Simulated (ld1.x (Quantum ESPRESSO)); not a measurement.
# francium: excitation energies, all-electron against ultrasoft

Fr (Z = 87), ultrasoft, made with ld1.x (Quantum ESPRESSO) 7.5 (PBE, scalar-relativistic). Core [Xe] 4f14 5d10, reference 6s2 6p6 7s1 7p0. Waves: 6s (bound): rcut 2.25, rcutus 2.60 bohr; 7s (bound): rcut 2.25, rcutus 2.60 bohr; 6p (bound): rcut 3.30, rcutus 4.35 bohr; 7p (bound, empty): rcut 3.30, rcutus 4.35 bohr; 6d channel at 0.25 Ry: rcut 3.95, rcutus 4.30 bohr; 6d channel at 2.7 Ry: rcut 3.95, rcutus 4.30 bohr. Local part: all-electron potential smoothed inside 2.15 bohr (lloc = -1). Core correction: Bessel-smoothed model core, default radius (core density twice the valence density). Augmentation charge: built from norm-conserving waves at rcut, not smoothed further.

Energies are relative to the spin-unpolarised reference configuration 6s2 6p6 7s1 7p0; without spin polarisation the order of configurations can differ from experiment. Not all tests gave a result: test run stopped at test 4 of 5 (negative rho).

Its overlap operator is not positive definite in a basis up to 400 Ry (lowest eigenvalue p -0.78), so the file is unfit for use: the generalised eigenproblem breaks down once the basis is large enough, and its test numbers describe a broken file.

```
valence configuration  charge  ΔE all-electron (eV)  error AE − PS (meV)
      6s2 6p6 7s0 7p0      +1                 4.036                 +376
    6s2 6p6 7s0.5 7p0    +0.5                 1.534                 +135
      6s2 6p6 7s0 7p1       0                 1.607                 +234
```

Levels in the configuration 6s2 6p6 7s0 7p1:

```
level  all-electron (eV)  pseudo (eV)
   6s            -29.939      -30.248
   6p            -13.640      -13.887
   7p             -1.273       -1.208
```

A Bessel basis up to 400 Ry misses an occupied level by 0.55 Ry, so cutoffs and ghosts were not judged.  The potential misses its own reference levels by up to 0.6 eV.

The calculation behind this took 1.9 s of wall time on one thread (processor not recorded).
